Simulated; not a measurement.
Input:

Input:
```yaml
crystal:
  periodic: [false, false, false]
  atoms:
    - {symbol: Y, position_ang: [0.14006956, -0.12057223, 0.27420535]}
    - {symbol: O, position_ang: [1.30600430, -0.13776531, -1.18696084]}
    - {symbol: F, position_ang: [-1.76786083, 0.64493771, -0.13314690]}
basis:
  gaussian:
    orbitals: def2-TZVPD
hamiltonian:
  xc: {name: wB97M-V}
total_charge: -1
magnetization: {spin_polarized: true, initial_magnetization: 1}
output: {forces: true}
```

Question: Which total energy does the run end on?

Answer: -213.48685 Eh (wB97M-V/def2-TZVPD). The basis has 120 functions.

The spin state was set by rule; other spins were not relaxed.
